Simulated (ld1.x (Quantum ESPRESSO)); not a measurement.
# PBE ultrasoft dataset for iridium (Ir), scalar-relativistic all-electron reference.

```json
{"Element": "Ir (Z = 77)", "Generator": "ld1.x (Quantum ESPRESSO) 7.5", "Type": "ultrasoft", "Functional": "PBE", "Relativity": "scalar-relativistic", "Frozen core": "[Kr] 4d10 4f14", "Valence charge": "17", "Reference configuration": "5s2 5p6 5d7 6s2 6p0", "Partial waves": "5s (bound): rcut 1.25, rcutus 1.60 bohr; 6s (bound): rcut 1.25, rcutus 1.60 bohr; 5p (bound): rcut 1.50, rcutus 1.85 bohr; 6p (bound, empty): rcut 1.50, rcutus 1.85 bohr; 5d (bound): rcut 1.35, rcutus 1.75 bohr; 5d channel at 0.05 Ry: rcut 1.35, rcutus 1.75 bohr", "Local potential": "all-electron potential smoothed inside 1.40 bohr (lloc = -1)", "Core correction": "none", "Augmentation charge": "PSQ, inside the norm-conserving radii"}
```

All-electron outer shells of the reference configuration (PBE, scalar-relativistic, ld1.x):

```tsv
shell	level (eV)	outermost node (bohr)	outermost maximum (bohr)
4d	-290.99	0.21	0.42
5s	-97.99	0.50	0.89
4f	-62.19	–	0.39
5p	-54.70	0.54	1.01
5d	-7.15	0.59	1.29
6s	-6.33	1.17	2.38
6p	-1.22	1.39	3.47
```

What the tests gave:

| Property | Result |
| --- | --- |
| Configuration tests | test run stopped at test 2 of 7 (negative rho) |
| Lowest eigenvalue of the overlap operator | -0.09 (p channel); it is negative, so in a basis up to 400 Ry S is not positive definite and the file is unfit for use |
| Density cutoff estimated by the generator | 288 Ry |

The ghost test of this file was not conclusive. Its overlap operator is not positive definite in a basis up to 400 Ry (lowest eigenvalue p -0.09), so the file is unfit for use: the generalised eigenproblem breaks down once the basis is large enough, and its test numbers describe a broken file.

Generation and tests took about 1.1 s on one core of a shared server CPU.
